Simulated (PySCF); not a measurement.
Excitations are Tamm–Dancoff values on a coarser integration grid. The basis has no diffuse functions, so Rydberg states are missing or too high.

# C$_{3}$H$_{6}$Si, SMILES `C=C[Si]C` (charge 0, multiplicity 1)

All values below come from ωB97X-D3(BJ)/def2-TZVP // PBE0-D3(BJ)/def2-SVP run with PySCF 2.14.0.

```
Property                                                          Result
-------------------------------------------  ---------------------------
HOMO                                                            -8.34 eV
dipole moment                                                     1.42 D
LUMO                                                            -0.27 eV
HOMO–LUMO gap                                                    8.07 eV
S1 excitation (TDA)                                              2.67 eV
S1 oscillator strength                                             0.029
brightest of the four lowest singlets (TDA)                      5.90 eV
T1 excitation (TDA)                                              1.50 eV
S1–T1 gap (TDA)                                                  1.17 eV
total energy                                                -407.4838 Ha
cost                                         very roughly 4 core-minutes
```

```xyz
10

C     -2.0508    -0.3860    -0.6728
C     -0.7749    -0.0058    -0.4769
Si     0.1257    -0.6365     1.0594
C      1.7991     0.2312     0.7707
H     -2.5560    -1.0506     0.0403
H     -2.6473    -0.0616    -1.5346
H     -0.3182     0.6607    -1.2242
H      2.5325     0.0574     1.5714
H      1.6579     1.3205     0.6484
H      2.2319    -0.1294    -0.1817
```
Charge 0, spin multiplicity 1.
